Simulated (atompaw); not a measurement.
**Reading a pseudo-wave (americium (Am))**

Columns: radius, all-electron u(r) and pseudo u(r) of the 7p shell (level -1.00 eV) of americium in the configuration [Xe] 4f14 5d10 5f7 6s2 6p6 6d0 7s2 7p0; LDA (PW92), scalar-relativistic, PAW (atompaw) scheme, atompaw 4.2.0.5.

| r (bohr) | all-electron | pseudo |
| --- | --- | --- |
| 0.104 | 0.0519 | -0.0021 |
| 0.208 | -0.0532 | -0.0082 |
| 0.312 | -0.0495 | -0.0179 |
| 0.415 | 0.0408 | -0.0307 |
| 0.519 | 0.0998 | -0.0460 |
| 0.623 | 0.0983 | -0.0629 |
| 0.727 | 0.0542 | -0.0803 |
| 0.831 | -0.0071 | -0.0973 |
| 0.935 | -0.0676 | -0.1128 |
| 1.038 | -0.1169 | -0.1257 |
| 1.142 | -0.1522 | -0.1355 |
| 1.246 | -0.1724 | -0.1411 |
| 1.350 | -0.1791 | -0.1420 |
| 1.454 | -0.1745 | -0.1380 |
| 1.558 | -0.1608 | -0.1288 |
| 1.662 | -0.1402 | -0.1146 |
| 1.765 | -0.1148 | -0.0959 |
| 1.869 | -0.0857 | -0.0730 |
| 1.973 | -0.0544 | -0.0466 |
| 2.077 | -0.0219 | -0.0176 |
| 2.181 | 0.0111 | 0.0131 |
| 2.285 | 0.0438 | 0.0446 |
| 2.388 | 0.0757 | 0.0759 |
| 2.492 | 0.1069 | 0.1069 |
| 2.596 | 0.1369 | 0.1369 |
| 2.700 | 0.1656 | 0.1656 |

**Question.** How many radial nodes do the two functions have?

**Answer.** The all-electron 7p function has n − l − 1 = 5 (the table is too coarse to show those close to the nucleus); the pseudo-wave has 1, since 1 lower shell of the same l stays in the valence.

**Question.** Is the pseudo-wave norm-conserving?

**Answer.** No, it belongs to a PAW set: the norm inside the radius is not constrained, and the difference is carried by the augmentation charge.

Run time: the atompaw run behind this took 11 s (wall time) on one thread (processor not recorded).
